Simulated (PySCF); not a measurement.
**Static response to an electric field**

Species: C2H10Si2.
Cartesian coordinates in Å at the GFN2-xTB level; atoms count from 1:
```
atom  x, y, z in Å
Si1   -2.297   -0.159    0.165
C2    -0.458   -0.614    0.333
C3     0.457    0.613    0.326
Si4    2.297    0.158    0.477
H5    -2.689    0.701    1.285
H6    -3.107   -1.378    0.172
H7    -2.500    0.565   -1.093
H8    -0.168   -1.281   -0.482
H9    -0.298   -1.176    1.256
H10    0.172    1.276    1.145
H11    0.290    1.179   -0.594
H12    2.515   -0.561    1.734
H13    3.105    1.379    0.459
H14    2.679   -0.704   -0.645
```

Level: CAM-B3LYP/def2-SVPD (PySCF), static field, nuclei fixed, core orbitals frozen in the response. The polarisability tensor in these axes (au):

```
x   99.13  2.29  1.92
y    2.29 73.32 -0.01
z    1.92 -0.01 70.49
```

Task: What are the eigenvalues, a third of the trace, and Δα (Δα² = ½Σ(αi − αj)² over the three pairs)?

Result: Principal values 70.35, 73.13 and 99.46 au; mean 80.98 au = 12.00 Å³ = 13.35 × 10⁻⁴⁰ C²·m²/J; Δα = 27.82 au (34 % of the mean).

Task: What is the dipole moment?

Result: 0.01 D; point group C2h allows none, and the residue is numerical.

Task: What molar refraction does this α imply?

Result: Lorentz–Lorenz: R = (4π/3)N_A α = 2.5225 cm³/(mol·Å³) × 12.00 Å³ = 30.3 cm³/mol, in the limit of long wavelengths.

Task: What would n − 1 = 2πNα be for an ideal gas of these molecules at 500 K and 1 atm, electronic part alone?

Result: N = p/kT = 1.4678 × 10¹⁹ cm⁻³, so n − 1 = 2π × N × 12.00 × 10⁻²⁴ cm³ = 1107 × 10⁻⁶ at long wavelengths.

Task: Find the Langevin capture rate constant for H3+ (3.023 u) meeting this molecule (90.032 u), k = 2.342 × 10⁻⁹ cm³/s × √(α in Å³ / reduced mass in u).

Result: The reduced mass is 2.93 u, so k = 4.74 × 10⁻⁹ cm³/s.

Task: Sum over states: ᾱ = Σ f/ω², ω in Eh. What share falls to these 8 lowest TDDFT singlets (eV, f)? 7.23, 0.0000; 8.04, 0.0000; 8.11, 0.1416; 8.35, 0.3659; 8.51, 0.0031; 8.64, 0.0000; 8.76, 0.0610; 8.80, 0.0001.

Result: They add up to 6.11 au, 7.5 % of the 80.98 au; the largest single term is 3.89 au, from the state at 8.35 eV. Terms in order: 0.00, 0.00, 1.60, 3.89, 0.03, 0.00, 0.59, 0.00 au. Higher excitations give the rest. The strengths listed sum to 0.572.

Task: Give the eigenvalues of the traceless quadrupole moment Θ = ½Σq(3rr − r²1), origin at the centre of nuclear charge.

Result: -3.67, 1.46, 2.21 D·Å. The electronic extent ⟨r²⟩ about the same centre is 899 bohr², a root-mean-square distance of 2.24 Å for the 50 electrons.

Geometry: GFN2-xTB, one conformer, isolated molecule.

Time and hardware: the TDDFT CAM-B3LYP/def2-SVPD run behind this (14 atoms in its input) took 20 s of wall time on one thread (processor not recorded).
